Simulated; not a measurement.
Coulomb parameter of the 5f shell of the fermium ion Fm+ in the model configuration [Rn] 5f10 6d2 7s1, as a second difference U = [E(n + 0.25) + E(n - 0.25) - 2 E(n)] / (0.25)^2 with all orbitals relaxed. "Bare": the charge of the atom changes with n. "Screened": the 6d shell takes up the change at fixed total charge, which measures U(5f,5f) + U(6d,6d) - 2 U(5f,6d). All-electron calculation, scalar-relativistic Kohn-Sham, r2SCAN, spin-unpolarised, spherical densities, finite nucleus; meta-GGA in the generalised Kohn-Sham scheme; Fermi nuclear charge, rms radius 5.89 fm (estimated from 0.836 A^(1/3) + 0.57 fm). Program: a radial shooting solver on a logarithmic mesh with Libxc functionals. Estimate both.

Answer. U(bare) = 13.532 eV, U(screened by 6d) = 3.450 eV, against the Slater integral F0(5f,5f) = 23.854 eV with frozen orbitals.

Cost: 5 timed runs behind this took 0.24 to 0.26 s of wall time each (median 0.25 s), on one thread (processor not recorded).
